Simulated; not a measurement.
The gradient vanishes at this geometry of [ZrHCl2]+.

```xyz
4

Zr    -0.0428     0.0000     0.0629
H     -1.0604     0.0000     1.5704
Cl    -1.1159     0.0000    -1.9437
Cl     2.2192     0.0000     0.3104
```
Charge +1, spin multiplicity 1.

A frequency calculation with PBE-D3(BJ)/def2-TZVP with def2 ECPs, restricted follows. What does it show?

First-order saddle, 288i cm⁻¹. Harmonic wavenumbers (cm⁻¹): 288i, 96, 427, 429, 592, 1762. The lowest imaginary mode moves mainly H2. Stepping along it and relaxing lowers the energy by 9.79 kcal/mol: the bonds are kept, in a shape that is pyramidal, angles summing to 301° (that point against this one: sorted bond angles differing by up to 21°), and the point group is then Cs (minimum). The finite-difference Hessian keeps the D3 coordination weights fixed.
